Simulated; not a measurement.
Several starts with the same atoms were relaxed. AlCl2. Multiplicity 2 throughout.

The numbers are results of B3LYP (VWN5)/def2-TZVP, unrestricted, not measurements.

|  | start | first stationary point | final structure | point group | ΔE (kcal/mol) |
|---|---|---|---|---|---|
| A | bent 90 | minimum | same bonds, bent, 120° | C2v | 0.0 |
| B | bent 120 | minimum | same bonds, bent, 120° | C2v | 0.0 |
| C | bent 150 | minimum | same bonds, bent, 120° | C2v | 0.0 |
| D | linear | saddle of order 2 (D∞h; linear; against the end: Al–Cl 2.17 against 2.12 Å; sorted bond angles differing by up to 60°) | same bonds, bent, 120° | C2v | 0.0 |

A symmetric start tends to keep its symmetry and may stop on a saddle point; such points were followed down their imaginary modes. ΔE is the electronic energy of the final structure above the lowest one found. Bonds are judged by distance (1.2 times the sum of covalent radii, 1.32 for bridging hydrogen, 1.5 where pieces are held stiffly; atoms across a flat four-ring of two O, N, S or halogen bridges, and doubly bridged s-block atoms, are not joined). These are local relaxations, not a global search.
